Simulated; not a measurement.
Polarisability of the radium ion Ra8+, [Hg], at imaginary frequency. Calculated with a radial shooting solver on a logarithmic mesh with Libxc functionals: scalar-relativistic Kohn-Sham, LDA (Slater exchange, VWN5 correlation), spin-polarised, spherical densities, finite nucleus; Fermi nuclear charge, rms radius 5.7211 fm. Response by self-consistent Sternheimer equations with the Hartree and adiabatic LDA kernel, the relativistic mass of each level held fixed and spin-orbit coupling left out.

w (hartree),alpha1(iw) (bohr^3),alpha2(iw) (bohr^5)
0.00266,3.126,4.141
0.0143,3.125,4.140
0.0360,3.123,4.139
0.0697,3.116,4.136
0.118,3.097,4.128
0.186,3.055,4.109
0.280,2.972,4.069
0.413,2.819,3.988
0.605,2.561,3.830
0.892,2.184,3.530
1.35,1.722,3.006
2.12,1.236,2.232
3.59,0.7537,1.351
6.94,0.3309,0.5923
17.5,0.08604,0.1337

Static values: alpha1 = 3.126 bohr^3 (0.4632 angstrom^3; uncoupled 5.505), alpha2 = 4.141 bohr^5, alpha3 = 14.06 bohr^7. C6 = 12.23, C8 = 96.57, triple-dipole C9 = 25.53 atomic units. One-pole (London) frequency 4 C6 / (3 alpha1^2) = 1.670 hartree, against 4.470 for minus the highest occupied eigenvalue.

Run time: the calculation behind this took 1.9 s of wall time on one thread (processor not recorded).
